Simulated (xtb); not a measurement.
H₄F₂Ga₂, singlet, geometry from GFN2-xTB (such geometries of metal compounds can be far from the true shape); GFN2-xTB run with xtb.

xtb was given this input:
```
$ xtb mol.xyz --gfn 2 --opt --json

# file mol.xyz
8

Ga     1.56446201     0.01320108     0.00068489
Ga    -1.56446201    -0.01320108    -0.00068489
F     -0.01047728     1.24119614     0.00902794
H      2.15845771     0.00795785     1.41089961
H      2.15951905     0.02847765    -1.40900930
F      0.01047728    -1.24119614    -0.00902794
H     -2.15951905    -0.02847765     1.40900930
H     -2.15845771    -0.00795785    -1.41089961
```

Output, abridged:

```
   ID    Z sym.   atoms
    1   31 Ga     1, 2
    2    9 F      3, 6
    3    1 H      4, 5, 7, 8

           -------------------------------------------------
          |                Calculation Setup                |
           -------------------------------------------------

molecular fragmentation (1/2 indicates fragments):
11111112
# atoms in fragment 1/2:     7     1
 fragment masses (1/2) :      180.47        1.01
CMA distance (Bohr)    :   4.900
constraining FC (au)   :  0.0500

           -------------------------------------------------
          |                 G F N 2 - x T B                 |
           -------------------------------------------------

          ...................................................
          :                      SETUP                      :
          :.................................................:
          :  # basis functions                  32          :
          :  # atomic orbitals                  30          :
          :  # shells                           14          :
          :  # electrons                        24          :
          :  max. iterations                   250          :
          :  Hamiltonian                  GFN2-xTB          :
          :  restarted?                      false          :
          :  GBSA solvation                  false          :
          :  PC potential                    false          :
          :  electronic temp.          300.0000000     K    :
          :  accuracy                    1.0000000          :
          :  -> integral cutoff          0.2500000E+02      :
          :  -> integral neglect         0.1000000E-07      :
          :  -> SCF convergence          0.1000000E-05 Eh   :
          :  -> wf. convergence          0.1000000E-03 e    :
          :  Broyden damping             0.4000000          :
          :  net charge                          0          :
          :  unpaired electrons                  0          :
          ...................................................

 iter      E             dE          RMSdq      gap      omega  full diag
   1    -13.9667343 -0.139667E+02  0.194E+01    7.19       0.0  T
   2    -14.0637949 -0.970606E-01  0.124E+01    6.41       1.0  T
   3    -14.0633990  0.395879E-03  0.241E+00    6.18       1.0  T
   4    -14.0656070 -0.220800E-02  0.641E-01    6.32       1.0  T
   5    -14.0656760 -0.690261E-04  0.202E-01    6.29       1.0  T
[...]
         :: total energy             -14.043921316825 Eh    ::
 * total energy  :   -14.0439213 Eh     change       -0.1420908E-10 Eh
   *** GEOMETRY OPTIMIZATION CONVERGED AFTER 1 ITERATIONS ***
         :: total energy             -14.043921316840 Eh    ::
[...]
     2  31 Ga       3.432     0.294   211.306    32.599
     3   9 F        1.311    -0.262    11.887     4.074
     4   1 H        0.910    -0.016     3.349     2.863
     5   1 H        0.910    -0.016     3.349     2.863
     6   9 F        1.311    -0.262    11.887     4.074
     7   1 H        0.910    -0.016     3.349     2.863
     8   1 H        0.910    -0.016     3.349     2.863

 Mol. C6AA /au·bohr⁶  :       1792.651220
 Mol. C8AA /au·bohr⁸  :     127904.163428
 Mol. α(0) /au        :         84.796549

Wiberg/Mayer (AO) data.
largest (>0.10) Wiberg bond orders for each atom

 ---------------------------------------------------------------------------
     #   Z sym  total        # sym  WBO       # sym  WBO       # sym  WBO
 ---------------------------------------------------------------------------
     1  31 Ga   2.822 --     4 H    0.793     5 H    0.793     3 F    0.593
                             6 F    0.593
     2  31 Ga   2.822 --     8 H    0.793     7 H    0.793     6 F    0.593
                             3 F    0.593
     3   9 F    1.301 --     1 Ga   0.593     2 Ga   0.593
     4   1 H    1.000 --     1 Ga   0.793     5 H    0.155
     5   1 H    1.000 --     1 Ga   0.793     4 H    0.155
     6   9 F    1.301 --     2 Ga   0.593     1 Ga   0.593
     7   1 H    1.000 --     2 Ga   0.793     8 H    0.155
     8   1 H    1.000 --     2 Ga   0.793     7 H    0.155
 ---------------------------------------------------------------------------

Topologies differ in total number of bonds
Writing topology from bond orders to xtbtopo.mol

molecular dipole:
                 x           y           z       tot (Debye)
 q only:       -0.000      -0.000       0.000
   full:       -0.000       0.000       0.000       0.000
molecular quadrupole (traceless):
                xx          xy          yy          xz          yz          zz
 q only:        5.751       0.088      -4.704       0.003      -0.027      -1.047
  q+dip:        1.167       0.044      -4.066      -0.000      -0.051       2.898
   full:        4.212       0.043      -0.827       0.003       0.019      -3.385

optimized geometry written to: xtbopt.xyz

           -------------------------------------------------
          | TOTAL ENERGY              -14.043921316840 Eh   |
          | GRADIENT NORM               0.000019282939 Eh/α |
          | HOMO-LUMO GAP               6.299769958643 eV   |
           -------------------------------------------------
```
